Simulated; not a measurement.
Reactions of CH7BFNSi, SMILES `BN(C)[SiH2]F`.

Program: an electronic-structure code. Geometries: PBE0-D4/def2-TZVP. ΔE: electronic, gas phase. CBS: MP2 limit from def2 TZ/QZ plus the TZ coupled-cluster correction, frozen cores. This one scheme is used for every species. Functionals use def2-TZVPP. Each species was taken in one conformer, which may not be the lowest.

```json
{"reaction": "`BN(C)[SiH2]F` + `C[SiH2]O` → `C[SiH2]O[SiH2]F` + `BNC`", "PBE-D4 (eV)": "-0.78", "CCSD/CBS(def2) (eV)": "-0.85", "r2SCAN-D4 (eV)": "-0.85", "ωB97X-V (eV)": "-0.83", "CCSD(T)/CBS(def2) (eV)": "-0.82"}
{"reaction": "`BN(C)[SiH2]F` + `FC1N[SiH2]1` → `BN1[SiH2]C1F` + `CN[SiH2]F`", "PBE-D4 (eV)": "0.04", "CCSD/CBS(def2) (eV)": "0.03", "r2SCAN-D4 (eV)": "0.04", "ωB97X-V (eV)": "0.03", "CCSD(T)/CBS(def2) (eV)": "0.05"}
{"reaction": "`BN(C)[SiH2]F` + `O=CO` → `O=CO[SiH2]F` + `BNC`", "PBE-D4 (eV)": "-0.36", "CCSD/CBS(def2) (eV)": "-0.43", "r2SCAN-D4 (eV)": "-0.42", "ωB97X-V (eV)": "-0.41", "CCSD(T)/CBS(def2) (eV)": "-0.41"}
{"reaction": "`BN(C)[SiH2]F` + `C=C(S)S` → `C=C(S)S[SiH2]F` + `BNC`", "PBE-D4 (eV)": "-0.23", "CCSD/CBS(def2) (eV)": "-0.08", "r2SCAN-D4 (eV)": "-0.15", "ωB97X-V (eV)": "-0.12", "CCSD(T)/CBS(def2) (eV)": "-0.10"}
```

Largest T1 diagnostic: 0.016, for `O=CO`.

Wall-clock times of runs on species here (5 to 12 atoms): PBE-D4/def2-TZVPP single point (11 runs), 0.9 to 4.6 s each; PBE0-D4/def2-TZVP vibrational analysis (8 runs), 28 s to 4.7 min each. They ran on 2 to 4 threads of various AMD EPYC and Arm Neoverse processors (where recorded). Some hosts were shared, so the times are rough. The program was a development build.
